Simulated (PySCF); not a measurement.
# Charge-transfer reorganisation: SMILES C1=CBC=C1, C4H5B

Molfile (atoms numbered from 1):
```
C4H5B
     RDKit          3D

 10 10  0  0  0  0  0  0  0  0999 V2000
   -0.1062    1.2370    0.0771 B   0  0  0  0  0  0  0  0  0  0  0  0
   -1.2795    0.2150   -0.1943 C   0  0  0  0  0  0  0  0  0  0  0  0
   -0.7071   -0.9908   -0.2671 C   0  0  0  0  0  0  0  0  0  0  0  0
    0.7880   -0.9130   -0.0665 C   0  0  0  0  0  0  0  0  0  0  0  0
    1.1951    0.3438    0.1378 C   0  0  0  0  0  0  0  0  0  0  0  0
   -0.1850    2.4230    0.2052 H   0  0  0  0  0  0  0  0  0  0  0  0
   -2.3432    0.3814   -0.3103 H   0  0  0  0  0  0  0  0  0  0  0  0
   -1.2118   -1.9360   -0.4462 H   0  0  0  0  0  0  0  0  0  0  0  0
    1.4156   -1.7993   -0.0935 H   0  0  0  0  0  0  0  0  0  0  0  0
    2.2292    0.6193    0.3033 H   0  0  0  0  0  0  0  0  0  0  0  0
  1  2  1  0
  2  3  2  0
  3  4  1  0
  4  5  2  0
  5  1  1  0
  1  6  1  0
  2  7  1  0
  3  8  1  0
  4  9  1  0
  5 10  1  0
M  END
```

Theory: PySCF, UKS BHandHLYP/cc-pVDZ four-point reorganisation energy, gas phase. Geometry: BHandHLYP/cc-pVDZ.

(1) What is the inner reorganisation energy for hole transfer, with the ionisation energy?

(2) What is the inner reorganisation energy for electron transfer, with the electron affinity?

## Answers

(1) λ = 0.229 (surface of the oxidised species) + 0.232 (surface of the starting species) = 0.461 eV. The ionisation energy is 8.48 eV vertical and 8.25 eV adiabatic without zero-point energy; at the relaxed geometry of the oxidised species the two energies differ by 8.02 eV. Largest bond changes: C3–C4 1.511 → 1.438 Å, C2–C3 1.337 → 1.386 Å, C4–C5 1.337 → 1.386 Å, B1–H6 1.196 → 1.181 Å, B1–C2 1.579 → 1.589 Å. ⟨S²⟩ of the relaxed oxidised species 0.780.

(2) λ = 0.155 (surface of the reduced species) + 0.168 (surface of the starting species) = 0.323 eV. The electron affinity is 0.49 eV vertical and 0.65 eV adiabatic without zero-point energy; at the relaxed geometry of the reduced species the two energies differ by 0.81 eV. Largest bond changes: C3–C4 1.511 → 1.455 Å, C2–C3 1.337 → 1.375 Å, C4–C5 1.337 → 1.375 Å, B1–C2 1.579 → 1.552 Å, C5–B1 1.579 → 1.552 Å. ⟨S²⟩ of the relaxed reduced species 0.756.

The highest occupied orbital of the reduced species is unbound in this basis, so its energies are rough.

Timing: a run of the PySCF calculation behind this (10 atoms in its input) took 3.1 s (wall time) on one thread of Arm Neoverse N1, with a peak memory of 0.46 GiB. The host was shared with other jobs, which can slow a run.
